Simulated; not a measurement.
Values are calculated unless marked as measured or tabulated.
All-electron atom: Ra3+ in [Hg] 6p5. Code: a radial shooting solver on a logarithmic mesh with Libxc functionals. Model: scalar-relativistic Kohn-Sham, Slater X-alpha with alpha = 0.887, spin-polarised, spherical densities, finite nucleus; open shells are filled with parallel spins first (spin-orbit coupling, left out, can overturn this in heavy ions); Fermi nuclear charge, rms radius 5.7211 fm.

Unscreened Slater integrals over Kohn-Sham orbitals (eV). They are taken over the spin-up orbitals.

integral    value
F0(6p,6p)  12.598
F2(6p,6p)  6.9454
F0(6p,6s)  13.629
G1(6p,6s)  8.6510
F0(6p,5d)  15.273
F2(6p,5d)  5.1949
G1(6p,5d)  1.6563
G3(6p,5d)  1.5518
F0(6s,6s)  15.118
F0(6s,5d)  17.755
G2(6s,5d)  3.2331
F0(5d,5d)  25.001
F2(5d,5d)  13.252
F4(5d,5d)  8.9911

Derived for the open shells (J is the average intra-shell exchange parameter used in DFT+U). 6p: J = F2/5 = 1.389 eV.

Timing: the run behind this took 0.36 s of wall time on one thread (processor not recorded).
